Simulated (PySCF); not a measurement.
Constitutional and geometric isomers with formula C2H10Si2. Isolated molecules, 0 K electronic values unless said otherwise. One relaxed conformer stands for each flexible species; it need not be the lowest. Strings in code marks are SMILES.

Computed with TPSSh-D3(BJ)/def2-TZVP (PySCF). All candidates: neutral, multiplicity 1. Excitations are Tamm–Dancoff values on a coarser integration grid. The basis has no diffuse functions, so Rydberg states are missing or too high.

The S1 excitation (TDA) is 7.05 eV, the T1 excitation (TDA) comes out as 6.06 eV and the HOMO–LUMO gap is 7.33 eV.

**Question.** Which member has these values?
A. `CC([SiH3])[SiH3]`
B. `[SiH3]CC[SiH3]` (Si–C–C–Si torsion 180°)
C. `C[SiH2]C[SiH3]` (C–Si–C–Si torsion 59°)
D. `C[SiH](C)[SiH3]`

**Answer.** D, `C[SiH](C)[SiH3]`. The others give `CC([SiH3])[SiH3]`: 7.32 eV, 6.90 eV, 7.72 eV; `C[SiH2]C[SiH3]` (C–Si–C–Si torsion 59°): 7.84 eV, 7.39 eV, 8.23 eV; `[SiH3]CC[SiH3]` (Si–C–C–Si torsion 180°): 7.14 eV, 6.75 eV, 7.53 eV
